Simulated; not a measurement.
`BN(C)[SiH3]` + `CC[SeH]` → `B[Se]CC` + `CN[SiH3]`  (ligand exchange at a B–N bond)

Gas-phase electronic energies from the program, PBE0-D4/def2-TZVP geometries. CCSD(T)/CBS adds triple-zeta CCSD(T) − MP2 to the extrapolated MP2 energy (def2 sets, frozen cores). Functionals use def2-TZVPP. For Se outer-core shells are correlated without core-valence functions, which leaves a few kJ/mol of doubt a bond. Scalar relativity is left out up to krypton. One conformer a species, not always the lowest.

`BN(C)[SiH3]`:

Cartesian coordinates in Å:
```
B -1.124 -1.170 -0.251
N -0.222 -0.121 -0.073
C -0.526 1.239 -0.504
Si 1.343 -0.348 0.678
H -0.825 -2.268 0.121
H -2.182 -0.952 -0.773
H -1.518 1.269 -0.955
H -0.507 1.934 0.341
H 0.201 1.591 -1.243
H 2.411 0.063 -0.274
H 1.502 -1.768 1.058
H 1.447 0.530 1.875
```

`CC[SeH]`:

Z-matrix (Å, degrees):
```
C
C 1 1.512
H 1 1.091 2 111.2
H 1 1.095 2 110.4 3 120.3
H 1 1.092 2 111.2 3 -120.1
Se 2 1.958 1 114.0 3 57.4
H 2 1.090 1 112.1 3 -179.9
H 2 1.092 1 111.4 3 -59.4
H 6 1.469 2 95.0 1 63.4
```

`B[Se]CC`:

Cartesian coordinates in Å:
```
B -0.175 -1.211 -1.843
Se -0.883 -1.400 -0.105
C 0.287 -0.208 0.927
C -0.129 1.243 0.832
H 0.771 -0.510 -2.035
H -0.713 -1.824 -2.712
H 0.238 -0.575 1.953
H 1.299 -0.368 0.556
H 0.527 1.866 1.448
H -1.154 1.387 1.177
H -0.067 1.601 -0.197
```

`CN[SiH3]`:

Z-matrix (Å, degrees):
```
C
N 1 1.447
H 1 1.093 2 109.5
H 1 1.094 2 110.9 3 -117.8
H 1 1.098 2 113.8 3 120.2
Si 2 1.716 1 123.0 3 -36.9
H 2 1.007 1 113.6 3 170.5
H 6 1.486 2 107.4 1 175.3
H 6 1.488 2 108.6 1 55.3
H 6 1.496 2 115.3 1 -64.3
```

| species | PBE-D4 energy (Eh) |
| --- | --- |
| `BN(C)[SiH3]` | -411.77625 |
| `CC[SeH]` | -2480.93094 |
| `B[Se]CC` | -2506.35684 |
| `CN[SiH3]` | -386.33394 |

Task: Work out ΔE.

Result: ΔE = (-2506.35684) + (-386.33394) − (-411.77625) − (-2480.93094) = 0.01641 Eh = +10.3 kcal/mol. CCSD(T)/CBS gives +11.1 kcal/mol.

Largest T1 diagnostic among the species: 0.012.

In def2-TZVPP, CCSD(T) changes the Hartree–Fock value by −0.8 kcal/mol (the triples alone add −0.2 kcal/mol) and MP2 changes it by −1.2 kcal/mol.

Wall-clock times of runs on species here (9 to 12 atoms): PBE-D4/def2-TZVPP single point (4 runs), 2.2 to 4.6 s each on 2 to 4 threads; PBE0-D4/def2-TZVPP single point (4 runs), 2.6 to 5.5 s each on 2 to 4 threads; PBE0-D4/def2-TZVP relaxation (4 runs), 22 s to 1.9 min each on 2 to 4 threads; CCSD(T)/def2-TZVPP single point (4 runs), 53 s to 11 min each on 2 to 4 threads; PBE0-D4/def2-TZVP vibrational analysis (3 runs), 2.3 to 3.8 min each on 2 threads. The processor was Arm Neoverse V2 (where recorded). Some hosts were shared with other jobs. The program was a development build.
